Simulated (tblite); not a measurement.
Computed with GFN2-xTB (tblite): harmonic, unscaled wavenumbers at the GFN2-xTB geometry, gas phase. Errors from tens to a few hundred cm⁻¹ against measured bands are possible. Modes of hydrogen on phosphorus and silicon can be 10 to 20 % off. One conformer each. Open shells enter through the occupations alone, without spin polarisation, and single modes of such species can be off by tens of per cent. Thermal functions are those of the rigid rotor and harmonic oscillator, without mixing of conformers.

**Question.** Order these by their zero-point energy, highest first (kJ/mol).
A. `C#CC[P@@](=O)(O)C(C)(C)C`
B. `FC1=C[C@@H]2[C]3C=C[C@H]1[C@@H]32` [radical]
C. `O=C(O)C1CC1`
D. `COC1CCP([SiH3])CC1`
E. `CC(C)([PH2+]CCC)C`

**Answer.** E (606.7), D (511.2), A (483.6), B (290.6), C (247.3).

| SMILES | atoms | mass (u) | symmetry number | modes under 300 cm⁻¹ | ZPE (kJ/mol) | S translation (J/(mol K)) | S rotation | S vibration | S spin | S | Cp |
| --- | --- | --- | --- | --- | --- | --- | --- | --- | --- | --- | --- |
| CCC[PH2+]C(C)(C)C | 26 | 133.11 | 1 | 11 | 606.7 | 169.9 | 123.0 | 155.0 | 0.0 | 447.9 | 196.0 |
| COC1CCP([SiH3])CC1 | 24 | 162.06 | 1 | 9 | 511.2 | 172.3 | 126.6 | 149.5 | 0.0 | 448.4 | 194.9 |
| C#CC[P@@](=O)(O)C(C)(C)C | 23 | 160.07 | 1 | 13 | 483.6 | 172.2 | 125.2 | 177.9 | 0.0 | 475.3 | 214.6 |
| FC1=C[C@@H]2[C]3C=C[C@H]1[C@@H]32 | 15 | 121.05 | 1 | 2 | 290.6 | 168.7 | 116.9 | 45.9 | 5.8 | 337.2 | 118.8 |
| O=C(O)C1CC1 | 12 | 86.04 | 1 | 3 | 247.3 | 164.4 | 109.9 | 47.3 | 0.0 | 321.6 | 95.5 |

Entropies and Cp are for 298.15 K and 1 bar.

Cost: 3 of the runs behind this (GFN2-xTB harmonic vibrations; inputs of 15 to 26 atoms) took 0.92 to 1.3 s of wall time each, on one thread of Arm Neoverse V1 or Intel Xeon at 2.5 GHz. The hosts were shared with other jobs.
